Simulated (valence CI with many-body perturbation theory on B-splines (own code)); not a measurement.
**E1 line list for Md XCVI**

Level of theory: valence CI with perturbative core correlation (CI+MBPT): four valence electrons over a frozen Dirac-Fock core [He], radial functions for each j: 11 s, 11 p, 10 d, 8 f, 5 g, 2 h, with the one-electron correlation potential Σ1 (screened to all orders), the two-electron term Σ2, the three-electron term Σ3, Breit, model QED; selected single and double excitations, second order for the rest, scaled by the run's own slope (own B-spline code, finite nucleus).

No measured spectrum was set against this ion. As an estimate, large intervals hold to a few tenths of a per cent, small ones and those within an open d or f shell to about a per cent. Among the levels kept, up to 1000 cm⁻¹ of a level comes from second order outside the variational space, and about a tenth of that is noise between levels of different J, which matters for small intervals.

Lines 1 to 50 of 560 in falling wavelength, among levels below 33633 eV, chosen from the strongest by gf and those to the six lowest levels. Wavelengths and rates use the calculated energies. Electric multipoles are in the length gauge with retardation, E1 and E2 with the static RPA response of the core. Weak lines are less certain than strong ones. Lines between different terms over intervals too small for the method are left out, as are lines whose strength nearly cancels. The highest levels of a list are the least certain.

Levels are named by their leading jj configuration (3d3/2^4 stands for four electrons in 3d with j = 3/2), which in mixed levels can hold well under half, so a name can repeat and another be missing. Letters in brackets count levels of one name in rising energy.

| λ vac (Å) | Upper | Lower | A (s⁻¹) | S (a.u.) |
| --- | --- | --- | --- | --- |
| 139.3 | (2s 2p1/2^2 4f7/2) J=3 | (2s 2p1/2^2 4d5/2) J=2 | 7.03e+09 | 6.56e-02 |
| 126.0 | (2s^2 2p1/2 4f7/2) J=4 | (2s^2 2p1/2 4d5/2) J=3 | 1.11e+10 | 9.91e-02 |
| 124.6 | (2s 2p1/2^2 4f7/2) J=4 | (2s 2p1/2^2 4d5/2) J=3 | 1.19e+10 | 1.02e-01 |
| 121.8 | (2s^2 2p1/2 4f7/2) J=3 | (2s^2 2p1/2 4d5/2) J=2 | 1.22e+10 | 7.59e-02 |
| 63.52 | (2s^2 2p1/2 4f5/2) J=2 | (2s^2 2p1/2 4d3/2) J=1 | 7.46e+10 | 4.72e-02 |
| 62.26 | (2s 2p1/2^2 4f5/2) J=3 | (2s 2p1/2^2 4d3/2) J=2 | 8.82e+10 | 7.35e-02 |
| 61.10 | (2s 2p1/2^2 4f5/2) J=2 | (2s 2p1/2^2 4d3/2) J=1 | 8.41e+10 | 4.74e-02 |
| 60.47 | (2s^2 2p1/2 4f5/2) J=3 | (2s^2 2p1/2 4d3/2) J=2 | 9.67e+10 | 7.39e-02 |
| 55.68 | (2s 2p1/2^2 4d5/2) J=3 | (2s 2p1/2^2 4p3/2) J=2 | 2.07e+11 | 1.23e-01 |
| 54.71 | (2s^2 2p1/2 4d5/2) J=2 | (2s^2 2p1/2 4p3/2) J=1 | 1.92e+11 | 7.77e-02 |
| 54.30 | (2s^2 2p1/2 4d5/2) J=3 | (2s^2 2p1/2 4p3/2) J=2 | 2.16e+11 | 1.19e-01 |
| 53.34 | (2s 2p1/2^2 4d5/2) J=2 | (2s 2p1/2^2 4p3/2) J=1 | 1.86e+11 | 6.95e-02 |
| 53.06 | (2s 2p1/2 2p3/2 3p1/2) J=2 [b] | (2s 2p1/2 2p3/2 3s) J=3 | 3.39e+10 | 1.25e-02 |
| 31.24 | (2s 2p1/2 2p3/2^2) J=2 [a] | (2s^2 2p3/2^2) J=2 | 5.63e+09 | 4.24e-04 |
| 28.15 | (2s 2p1/2 2p3/2^2) J=3 | (2s^2 2p3/2^2) J=2 | 2.58e+10 | 1.99e-03 |
| 26.13 | (2s 2p1/2^2 3d5/2) J=3 | (2s^2 2p1/2 3d5/2) J=2 | 1.28e+11 | 7.87e-03 |
| 25.96 | (2p1/2^2 2p3/2 3d5/2) J=4 | (2s 2p1/2 2p3/2 3d5/2) J=3 [c] | 1.30e+11 | 1.01e-02 |
| 25.20 | (2p1/2^2 2p3/2 3d5/2) J=3 | (2s 2p1/2 2p3/2 3d5/2) J=2 [c] | 1.44e+11 | 7.98e-03 |
| 24.77 | (2p1/2^2 2p3/2 3d5/2) J=1 | (2p1/2^2 2p3/2 3p3/2) J=0 | 2.99e+11 | 6.72e-03 |
| 24.69 | (2s 2p1/2^2 2p3/2) J=2 | (2s^2 2p1/2 2p3/2) J=2 | 3.34e+10 | 1.24e-03 |
| 24.46 | (2p1/2^2 2p3/2 3d5/2) J=2 | (2p1/2^2 2p3/2 3p3/2) J=2 | 2.13e+11 | 7.68e-03 |
| 24.03 | (2s 2p1/2^2 2p3/2) J=2 | (2s^2 2p1/2 2p3/2) J=1 | 3.78e+10 | 1.29e-03 |
| 23.98 | (2s 2p1/2 2p3/2 3d5/2) J=3 [d] | (2s^2 2p3/2 3d5/2) J=2 | 1.96e+11 | 9.31e-03 |
| 23.97 | (2s^2 2p3/2 3d5/2) J=1 | (2s^2 2p3/2 3p3/2) J=0 | 3.30e+11 | 6.73e-03 |
| 23.85 | (2s^2 2p3/2 3d5/2) J=2 | (2s^2 2p3/2 3p3/2) J=2 | 2.31e+11 | 7.75e-03 |
| 23.56 | (2s 2p1/2 2p3/2 3d5/2) J=1 [c] | (2s 2p1/2 2p3/2 3p3/2) J=1 [d] | 2.66e+11 | 5.15e-03 |
| 23.54 | (2s 2p1/2 2p3/2 3d5/2) J=3 [b] | (2s 2p1/2 2p3/2 3p3/2) J=3 [b] | 2.49e+11 | 1.12e-02 |
| 23.49 | (2p1/2^2 2p3/2 3d5/2) J=3 | (2p1/2^2 2p3/2 3p3/2) J=2 | 3.65e+11 | 1.64e-02 |
| 23.39 | (2s 2p1/2 2p3/2 3d5/2) J=4 [b] | (2s 2p1/2 2p3/2 3p3/2) J=3 [b] | 4.85e+11 | 2.76e-02 |
| 23.29 | (2s 2p1/2 2p3/2 3d5/2) J=2 [d] | (2s 2p1/2 2p3/2 3p3/2) J=1 [d] | 3.44e+11 | 1.07e-02 |
| 23.25 | (2s 2p1/2 2p3/2 3d5/2) J=2 [b] | (2s 2p1/2 2p3/2 3p3/2) J=1 [b] | 1.86e+11 | 5.77e-03 |
| 23.25 | (2s 2p1/2^2 3d5/2) J=3 | (2s 2p1/2^2 3p3/2) J=2 | 5.27e+11 | 2.29e-02 |
| 23.24 | (2s 2p1/2 2p3/2 3d5/2) J=4 [a] | (2s 2p1/2 2p3/2 3p3/2) J=3 [a] | 6.57e+11 | 3.66e-02 |
| 23.16 | (2s 2p1/2 2p3/2 3d5/2) J=3 [a] | (2s 2p1/2 2p3/2 3p3/2) J=2 [a] | 4.48e+11 | 1.92e-02 |
| 23.12 | (2p1/2^2 2p3/2 3d5/2) J=4 | (2p1/2^2 2p3/2 3p3/2) J=3 | 5.45e+11 | 2.99e-02 |
| 23.12 | (2s^2 2p3/2 3d5/2) J=3 | (2s^2 2p3/2 3p3/2) J=2 | 5.68e+11 | 2.43e-02 |
| 23.12 | (2s 2p1/2 2p3/2 3d5/2) J=1 [a] | (2s 2p1/2 2p3/2 3p3/2) J=0 [a] | 2.62e+11 | 4.79e-03 |
| 23.11 | (2s 2p1/2 2p3/2 3d5/2) J=5 | (2s 2p1/2 2p3/2 3p3/2) J=4 | 6.38e+11 | 4.27e-02 |
| 23.10 | (2s 2p1/2 2p3/2 3d5/2) J=2 [c] | (2s 2p1/2 2p3/2 3p3/2) J=1 [c] | 5.61e+11 | 1.71e-02 |
| 23.01 | (2s 2p1/2 2p3/2 3d5/2) J=1 [c] | (2s 2p1/2 2p3/2 3p3/2) J=0 [b] | 3.26e+11 | 5.87e-03 |
| 22.98 | (2s 2p1/2 2p3/2 3d5/2) J=3 [d] | (2s 2p1/2 2p3/2 3p3/2) J=2 [d] | 3.66e+11 | 1.54e-02 |
| 22.97 | (2s 2p1/2^2 3d5/2) J=2 | (2s 2p1/2^2 3p3/2) J=1 | 6.33e+11 | 1.89e-02 |
| 22.94 | (2p1/2^2 2p3/2 3d5/2) J=2 | (2p1/2^2 2p3/2 3p3/2) J=1 | 4.03e+11 | 1.20e-02 |
| 22.94 | (2s^2 2p1/2 3d5/2) J=3 | (2s^2 2p1/2 3p3/2) J=2 | 6.85e+11 | 2.85e-02 |
| 22.92 | (2s^2 2p1/2 3d5/2) J=2 | (2s^2 2p1/2 3p3/2) J=1 | 6.71e+11 | 1.99e-02 |
| 22.84 | (2s 2p1/2 2p3/2 3d5/2) J=4 [c] | (2s 2p1/2 2p3/2 3p3/2) J=3 [c] | 6.56e+11 | 3.47e-02 |
| 22.80 | (2s 2p1/2 2p3/2 3d5/2) J=3 [b] | (2s 2p1/2 2p3/2 3p3/2) J=2 [b] | 2.78e+11 | 1.14e-02 |
| 22.80 | (2s 2p1/2 2p3/2 3d5/2) J=3 [c] | (2s 2p1/2 2p3/2 3p3/2) J=2 [c] | 7.09e+11 | 2.90e-02 |
| 22.76 | (2s^2 2p3/2 3d5/2) J=4 | (2s^2 2p3/2 3p3/2) J=3 | 7.26e+11 | 3.80e-02 |
| 22.40 | (2s 2p1/2 2p3/2 3d5/2) J=2 [a] | (2s 2p1/2 2p3/2 3p3/2) J=1 [a] | 4.50e+11 | 1.25e-02 |

The calculation behind this took 76 s of wall time on one thread of AMD EPYC 7R43 (Zen 3). The host was shared, so the time is rough.
